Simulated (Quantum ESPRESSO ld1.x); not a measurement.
Species: Pa2+. Configuration: [Rn] 5f2.5 6d0.5 (fractional occupations, a model configuration).

Calculated with ld1.x of Quantum ESPRESSO 7.5: Dirac Kohn-Sham, revPBE, spin-unpolarised, spherical densities, point nucleus; open shells are shared between the two j in proportion to 2j + 1.

Energy parts (hartree):
total: -27301.86
kinetic: 33310.22
electron-nucleus: -70311.69
Hartree: 10169.07
exchange-correlation: -469.46

Orbitals (lengths in bohr, moments of r in powers of bohr; <r^-3> diverges for s and p1/2):
| orbital | occ. | eigenvalue (hartree) | <1/r> | <r^4> | <r^-3> |
|---|---|---|---|---|---|
| 1s1/2 | 2 | -4145.59 | 120.7 | 2.070e-07 | - |
| 2s1/2 | 2 | -771.284 | 30.41 | 0.00002827 | - |
| 2p1/2 | 2 | -743.236 | 30.30 | 0.00001625 | - |
| 2p3/2 | 4 | -609.929 | 22.50 | 0.00003017 | 33950 |
| 3s1/2 | 2 | -194.210 | 11.07 | 0.001007 | - |
| 3p1/2 | 2 | -181.518 | 10.96 | 0.0008569 | - |
| 3p3/2 | 4 | -150.891 | 8.902 | 0.001346 | 8381 |
| 3d3/2 | 4 | -130.813 | 8.806 | 0.0008547 | 1489 |
| 3d5/2 | 6 | -124.567 | 8.386 | 0.0009731 | 1153 |
| 4s1/2 | 2 | -49.3934 | 4.739 | 0.02059 | - |
| 4p1/2 | 2 | -43.7039 | 4.624 | 0.02107 | - |
| 4p3/2 | 4 | -35.7659 | 3.916 | 0.03182 | 2195 |
| 4d3/2 | 4 | -26.7093 | 3.735 | 0.03370 | 364.8 |
| 4d5/2 | 6 | -25.2459 | 3.588 | 0.03781 | 275.1 |
| 4f5/2 | 6 | -13.3562 | 3.315 | 0.04150 | 67.23 |
| 4f7/2 | 8 | -12.9790 | 3.260 | 0.04390 | 63.01 |
| 5s1/2 | 2 | -11.1645 | 2.089 | 0.3817 | - |
| 5p1/2 | 2 | -8.98275 | 1.976 | 0.4638 | - |
| 5p3/2 | 4 | -7.13944 | 1.715 | 0.7082 | 507.6 |
| 5d3/2 | 4 | -3.95944 | 1.489 | 1.248 | 68.80 |
| 5d5/2 | 6 | -3.68837 | 1.434 | 1.420 | 51.15 |
| 6s1/2 | 2 | -2.08789 | 0.8736 | 9.536 | - |
| 6p1/2 | 2 | -1.47145 | 0.7701 | 15.66 | - |
| 6p3/2 | 4 | -1.17652 | 0.6652 | 26.04 | 78.29 |
| 7s1/2 | 0 | -0.51992 | 0.3445 | 322.0 | - |
| 5f5/2 | 1.07143 | -0.50898 | 0.8597 | 21.79 | 4.800 |
| 6d3/2 | 0.2 | -0.50284 | 0.4511 | 133.9 | 5.755 |
| 5f7/2 | 1.42857 | -0.48379 | 0.8349 | 25.20 | 4.342 |
| 6d5/2 | 0.3 | -0.48059 | 0.4326 | 155.9 | 4.177 |
| 7p1/2 | 0 | -0.38978 | 0.2880 | 631.5 | - |
| 7p3/2 | 0 | -0.34832 | 0.2595 | 917.4 | 11.54 |

The highest occupied level is 6d5/2 at -13.078 eV. The configuration is held as typed, so some empty levels lie below it. The density falls to 0.001 e/bohr^3 at r = 4.01 bohr. Summed over all electrons, <r^2> = 60.84 bohr^2, which gives a Langevin (diamagnetic) susceptibility term of -48.2 x 10^-6 cm^3/mol.

Run on one thread of a shared host, so times are rough (Intel(R) Xeon(R) Processor @ 2.60GHz): 1 s of CPU time, 1.1 s wall, 36 iterations on 2141 mesh points.
